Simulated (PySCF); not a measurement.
PySCF job for ClH6NSi3, SMILES [SiH2]1[SiH]([SiH2]N1)Cl, HF/def2-TZVP. Geometry optimised at PBE0-D3(BJ)/def2-SVP. This is a generated structure with no PubChem entry under its InChIKey; it may be hypothetical.

```python
import numpy as np
from pyscf import gto, scf, dft, lo
from pyscf.data import radii
from pyscf.prop.polarizability import rks as pol

mol = gto.M(
    atom='''
    Cl    2.40643966    0.39409342    0.00000000
    Si    0.64481132   -0.71009387   -0.00000000
    Si   -1.04704214    0.04715795   -1.44992028
    N    -1.98042492    0.38883590    0.00000000
    Si   -1.04704214    0.04715795    1.44992028
    H     1.00053450   -2.15852204   -0.00000000
    H    -1.69887986   -0.95257410   -2.35571638
    H    -0.71629412    1.25190600   -2.27464248
    H    -2.92686492    0.75931028    0.00000000
    H    -0.71629412    1.25190600    2.27464248
    H    -1.69887986   -0.95257409    2.35571638
    ''',
    basis='def2-TZVP',
    charge=0,
    spin=0,
    symmetry=True,
    max_memory=1600,
    verbose=4,
)
mf = scf.RHF(mol).density_fit(auxbasis='def2-universal-jkfit')
mf.conv_tol = 1e-10
mf.max_cycle = 100
mf.kernel()
mf.analyze()

# [left out here: the lines that compute and print the populations, bond orders and multipoles]
```

It prints:

```
[...]
MO #167 (A' #99), energy= 2.60810290339066 occ= 0
MO #168 (A' #100), energy= 2.64057183943733 occ= 0
MO #169 (A' #101), energy= 2.65404059364151 occ= 0
MO #170 (A' #102), energy= 2.66837808731398 occ= 0
MO #171 (A" #69), energy= 2.67854644753479 occ= 0
MO #172 (A' #103), energy= 2.70089813219875 occ= 0
MO #173 (A" #70), energy= 2.70885504077144 occ= 0
MO #174 (A' #104), energy= 2.79709271727062 occ= 0
MO #175 (A' #105), energy= 2.83137397234033 occ= 0
MO #176 (A" #71), energy= 2.8376631113622 occ= 0
MO #177 (A' #106), energy= 2.9136348168833 occ= 0
MO #178 (A' #107), energy= 2.97409844410375 occ= 0
MO #179 (A" #72), energy= 3.00911007820734 occ= 0
MO #180 (A' #108), energy= 3.09873015137807 occ= 0
MO #181 (A' #109), energy= 3.16381814352896 occ= 0
MO #182 (A" #73), energy= 3.18607505486447 occ= 0
MO #183 (A' #110), energy= 3.27318484203316 occ= 0
MO #184 (A' #111), energy= 3.29689460081217 occ= 0
MO #185 (A" #74), energy= 3.34643904070787 occ= 0
MO #186 (A' #112), energy= 3.62080295231583 occ= 0
MO #187 (A" #75), energy= 4.46401435779714 occ= 0
MO #188 (A' #113), energy= 4.4893032148333 occ= 0
MO #189 (A" #76), energy= 4.52209990428661 occ= 0
MO #190 (A' #114), energy= 4.58052346159824 occ= 0
MO #191 (A' #115), energy= 4.70080356687381 occ= 0
MO #192 (A" #77), energy= 4.77921257878207 occ= 0
MO #193 (A' #116), energy= 5.25153220471586 occ= 0
MO #194 (A" #78), energy= 5.29771011540218 occ= 0
MO #195 (A' #117), energy= 5.34920018769617 occ= 0
MO #196 (A' #118), energy= 5.52889146128129 occ= 0
MO #197 (A" #79), energy= 5.56187482831727 occ= 0
MO #198 (A' #119), energy= 5.90139783936968 occ= 0
MO #199 (A' #120), energy= 6.75682851741187 occ= 0
MO #200 (A" #80), energy= 6.77997538309098 occ= 0
MO #201 (A" #81), energy= 6.80057898574598 occ= 0
MO #202 (A' #121), energy= 6.80855314970188 occ= 0
MO #203 (A' #122), energy= 6.89898889333141 occ= 0
MO #204 (A" #82), energy= 6.99582469740497 occ= 0
MO #205 (A' #123), energy= 7.02340193368784 occ= 0
MO #206 (A' #124), energy= 7.1588048252136 occ= 0
MO #207 (A" #83), energy= 7.2735652022171 occ= 0
MO #208 (A' #125), energy= 10.9100705173977 occ= 0
MO #209 (A" #84), energy= 11.5058363427441 occ= 0
MO #210 (A' #126), energy= 11.5391173703665 occ= 0
MO #211 (A" #85), energy= 11.5631942785808 occ= 0
MO #212 (A' #127), energy= 11.6220303554779 occ= 0
MO #213 (A' #128), energy= 11.9655228691285 occ= 0
MO #214 (A' #129), energy= 25.7709855429195 occ= 0
MO #215 (A' #130), energy= 33.2146152884152 occ= 0
 ** Mulliken pop on meta-lowdin orthogonal AOs  **
 ** Mulliken pop  **
pop of  0 Cl 1s           2.00000
pop of  0 Cl 2s           1.99995
pop of  0 Cl 3s           1.85208
pop of  0 Cl 4s           0.00079
pop of  0 Cl 5s           0.00010
pop of  0 Cl 2px          1.99999
pop of  0 Cl 2py          1.99999
pop of  0 Cl 2pz          2.00000
pop of  0 Cl 3px          1.67168
pop of  0 Cl 3py          1.83776
pop of  0 Cl 3pz          1.94901
pop of  0 Cl 4px          0.00198
pop of  0 Cl 4py          0.00259
pop of  0 Cl 4pz          0.00305
pop of  0 Cl 5px          0.00055
pop of  0 Cl 5py          0.00041
pop of  0 Cl 5pz          0.00027
pop of  0 Cl 6px          0.00027
pop of  0 Cl 6py          0.00026
pop of  0 Cl 6pz          0.00016
pop of  0 Cl 3dxy         0.00973
pop of  0 Cl 3dyz         0.00092
pop of  0 Cl 3dz^2        0.00365
pop of  0 Cl 3dxz         0.00212
pop of  0 Cl 3dx2-y2      0.00425
pop of  0 Cl 4dxy         0.00038
pop of  0 Cl 4dyz         0.00022
pop of  0 Cl 4dz^2        0.00011
pop of  0 Cl 4dxz         0.00026
pop of  0 Cl 4dx2-y2      0.00049
pop of  0 Cl 4f-3         0.00064
pop of  0 Cl 4f-2         0.00017
pop of  0 Cl 4f-1         0.00011
pop of  0 Cl 4f+0         0.00012
pop of  0 Cl 4f+1         0.00028
pop of  0 Cl 4f+2         0.00004
pop of  0 Cl 4f+3         0.00028
pop of  1 Si 1s           2.00000
pop of  1 Si 2s           1.99992
pop of  1 Si 3s           1.09192
pop of  1 Si 4s           0.00346
pop of  1 Si 5s           0.00019
pop of  1 Si 2px          1.99999
pop of  1 Si 2py          1.99999
pop of  1 Si 2pz          1.99999
pop of  1 Si 3px          0.68845
pop of  1 Si 3py          0.77555
pop of  1 Si 3pz          0.94401
pop of  1 Si 4px          0.01080
pop of  1 Si 4py          0.00816
pop of  1 Si 4pz          0.00595
pop of  1 Si 5px          0.00039
pop of  1 Si 5py          0.00027
pop of  1 Si 5pz          0.00049
pop of  1 Si 6px          0.00002
pop of  1 Si 6py          0.00001
pop of  1 Si 6pz          0.00002
pop of  1 Si 3dxy         0.01129
pop of  1 Si 3dyz         0.00518
pop of  1 Si 3dz^2        0.00770
pop of  1 Si 3dxz         0.02117
pop of  1 Si 3dx2-y2      0.01261
pop of  1 Si 4dxy         0.00249
pop of  1 Si 4dyz         0.00031
pop of  1 Si 4dz^2        0.00105
pop of  1 Si 4dxz         0.00153
pop of  1 Si 4dx2-y2      0.00302
pop of  1 Si 4f-3         0.00189
pop of  1 Si 4f-2         0.00032
pop of  1 Si 4f-1         0.00055
pop of  1 Si 4f+0         0.00055
pop of  1 Si 4f+1         0.00158
pop of  1 Si 4f+2         0.00040
pop of  1 Si 4f+3         0.00105
pop of  2 Si 1s           2.00000
pop of  2 Si 2s           1.99991
pop of  2 Si 3s           1.02317
pop of  2 Si 4s           0.00282
pop of  2 Si 5s           0.00017
pop of  2 Si 2px          1.99999
pop of  2 Si 2py          2.00000
pop of  2 Si 2pz          1.99999
pop of  2 Si 3px          0.73269
pop of  2 Si 3py          0.81566
pop of  2 Si 3pz          0.68798
pop of  2 Si 4px          0.00719
pop of  2 Si 4py          0.00833
pop of  2 Si 4pz          0.00832
pop of  2 Si 5px          0.00059
pop of  2 Si 5py          0.00047
pop of  2 Si 5pz          0.00056
pop of  2 Si 6px          0.00001
pop of  2 Si 6py          0.00001
pop of  2 Si 6pz          0.00002
pop of  2 Si 3dxy         0.01181
pop of  2 Si 3dyz         0.02039
pop of  2 Si 3dz^2        0.00454
pop of  2 Si 3dxz         0.01529
pop of  2 Si 3dx2-y2      0.00906
pop of  2 Si 4dxy         0.00102
pop of  2 Si 4dyz         0.00319
pop of  2 Si 4dz^2        0.00042
pop of  2 Si 4dxz         0.00239
pop of  2 Si 4dx2-y2      0.00110
pop of  2 Si 4f-3         0.00026
pop of  2 Si 4f-2         0.00132
pop of  2 Si 4f-1         0.00128
pop of  2 Si 4f+0         0.00015
pop of  2 Si 4f+1         0.00046
pop of  2 Si 4f+2         0.00113
pop of  2 Si 4f+3         0.00019
pop of  3 N 1s            1.99999
pop of  3 N 2s            1.36646
pop of  3 N 3s            0.00116
pop of  3 N 4s            0.00306
pop of  3 N 5s            0.00018
pop of  3 N 2px           1.34507
pop of  3 N 2py           1.68560
pop of  3 N 2pz           1.41971
pop of  3 N 3px           0.00433
pop of  3 N 3py           0.02380
pop of  3 N 3pz           0.00224
pop of  3 N 4px           0.00179
pop of  3 N 4py           0.00051
pop of  3 N 4pz           0.00380
pop of  3 N 3dxy          0.00140
pop of  3 N 3dyz          0.00026
pop of  3 N 3dz^2         0.00110
pop of  3 N 3dxz          0.00167
pop of  3 N 3dx2-y2       0.00155
pop of  3 N 4dxy          0.00024
pop of  3 N 4dyz          0.00020
pop of  3 N 4dz^2         0.00029
pop of  3 N 4dxz          0.00031
pop of  3 N 4dx2-y2       0.00028
pop of  3 N 4f-3          0.00048
pop of  3 N 4f-2          0.00013
pop of  3 N 4f-1          0.00019
pop of  3 N 4f+0          0.00013
pop of  3 N 4f+1          0.00060
pop of  3 N 4f+2          0.00016
pop of  3 N 4f+3          0.00034
pop of  4 Si 1s           2.00000
pop of  4 Si 2s           1.99991
pop of  4 Si 3s           1.02317
pop of  4 Si 4s           0.00282
pop of  4 Si 5s           0.00017
pop of  4 Si 2px          1.99999
pop of  4 Si 2py          2.00000
pop of  4 Si 2pz          1.99999
pop of  4 Si 3px          0.73269
pop of  4 Si 3py          0.81566
pop of  4 Si 3pz          0.68798
pop of  4 Si 4px          0.00719
pop of  4 Si 4py          0.00833
pop of  4 Si 4pz          0.00832
pop of  4 Si 5px          0.00059
pop of  4 Si 5py          0.00047
pop of  4 Si 5pz          0.00056
pop of  4 Si 6px          0.00001
pop of  4 Si 6py          0.00001
pop of  4 Si 6pz          0.00002
pop of  4 Si 3dxy         0.01181
pop of  4 Si 3dyz         0.02039
pop of  4 Si 3dz^2        0.00454
pop of  4 Si 3dxz         0.01529
pop of  4 Si 3dx2-y2      0.00906
pop of  4 Si 4dxy         0.00102
pop of  4 Si 4dyz         0.00319
pop of  4 Si 4dz^2        0.00042
pop of  4 Si 4dxz         0.00239
pop of  4 Si 4dx2-y2      0.00110
pop of  4 Si 4f-3         0.00026
pop of  4 Si 4f-2         0.00132
pop of  4 Si 4f-1         0.00128
pop of  4 Si 4f+0         0.00015
pop of  4 Si 4f+1         0.00046
pop of  4 Si 4f+2         0.00113
pop of  4 Si 4f+3         0.00019
pop of  5 H 1s            1.09818
pop of  5 H 2s            0.00373
pop of  5 H 3s            0.00074
pop of  5 H 2px           0.00060
pop of  5 H 2py           0.00446
pop of  5 H 2pz           0.00008
pop of  6 H 1s            1.13636
pop of  6 H 2s            0.00299
pop of  6 H 3s            0.00163
pop of  6 H 2px           0.00130
pop of  6 H 2py           0.00238
pop of  6 H 2pz           0.00200
pop of  7 H 1s            1.13490
pop of  7 H 2s            0.00323
pop of  7 H 3s            0.00169
pop of  7 H 2px           0.00033
pop of  7 H 2py           0.00382
pop of  7 H 2pz           0.00168
pop of  8 H 1s            0.75927
pop of  8 H 2s            0.00490
pop of  8 H 3s            0.00328
pop of  8 H 2px           0.00100
pop of  8 H 2py           0.00115
pop of  8 H 2pz           0.00025
pop of  9 H 1s            1.13490
pop of  9 H 2s            0.00323
pop of  9 H 3s            0.00169
pop of  9 H 2px           0.00033
pop of  9 H 2py           0.00382
pop of  9 H 2pz           0.00168
pop of  10 H 1s           1.13636
pop of  10 H 2s           0.00299
pop of  10 H 3s           0.00163
pop of  10 H 2px          0.00130
pop of  10 H 2py          0.00238
pop of  10 H 2pz          0.00200
 [note: PySCF takes these on meta-Lowdin orbitals]
 ** Mulliken atomic charges  **
charge of    0Cl =     -0.34465
charge of    1Si =      0.39774
charge of    2Si =      0.63810
charge of    3N =     -0.86703
charge of    4Si =      0.63810
charge of    5H =     -0.10778
charge of    6H =     -0.14666
charge of    7H =     -0.14566
charge of    8H =      0.23015
charge of    9H =     -0.14566
charge of   10H =     -0.14666
Dipole moment(X, Y, Z, Debye): -2.11497, -0.38251, -0.00000
Mulliken charges [-0.3222  0.2847  0.4027 -0.7472  0.4027 -0.0238 -0.0591 -0.054   0.2294
 -0.054  -0.0591] spin [0. 0. 0. 0. 0. 0. 0. 0. 0. 0. 0.]
lowdin charges [ 0.1577 -0.1055  0.1567 -0.2474  0.1567 -0.0473 -0.0586 -0.0556  0.1575
 -0.0556 -0.0586] spin [0. 0. 0. 0. 0. 0. 0. 0. 0. 0. 0.]
meta_lowdin charges [-0.3447  0.3977  0.6381 -0.867   0.6381 -0.1078 -0.1467 -0.1457  0.2302
 -0.1457 -0.1467] spin [0. 0. 0. 0. 0. 0. 0. 0. 0. 0. 0.]
IAO charges [-0.3635  0.4487  0.7694 -1.0159  0.7694 -0.1409 -0.1826 -0.1816  0.2612
 -0.1816 -0.1826] spin [0. 0. 0. 0. 0. 0. 0. 0. 0. 0. 0.]
bond order Cl1-Si2: Mayer 1.015, Wiberg (Lowdin) 1.749
bond order Si2-Si3: Mayer 0.941, Wiberg (Lowdin) 1.035
bond order Si2-N4: Mayer 0.013, Wiberg (Lowdin) 0.165
bond order Si3-N4: Mayer 1.039, Wiberg (Lowdin) 1.366
bond order Si2-Si5: Mayer 0.941, Wiberg (Lowdin) 1.035
bond order Si3-Si5: Mayer 0.031, Wiberg (Lowdin) 0.345
bond order N4-Si5: Mayer 1.039, Wiberg (Lowdin) 1.366
bond order Si2-H6: Mayer 0.947, Wiberg (Lowdin) 0.942
bond order Si3-H7: Mayer 0.952, Wiberg (Lowdin) 0.948
bond order Si3-H8: Mayer 0.953, Wiberg (Lowdin) 0.948
bond order N4-H9: Mayer 0.906, Wiberg (Lowdin) 0.922
bond order Si5-H10: Mayer 0.953, Wiberg (Lowdin) 0.948
bond order Si5-H11: Mayer 0.952, Wiberg (Lowdin) 0.948
dipole / D [-2.115  -0.3825 -0.    ] traceless quadrupole (Buckingham) / D A [[ 1.3228 -4.6117  0.    ]
 [-4.6117 -0.6751  0.    ]
 [ 0.      0.     -0.6477]]
ESP charges [-0.1552 -0.01    0.5247 -0.7733  0.5247  0.0014 -0.124  -0.119   0.3736
 -0.119  -0.124 ]
Isotropic polarizability 91.8613231644
Polarizability anisotropy 18.7846264319
```

The run converged.
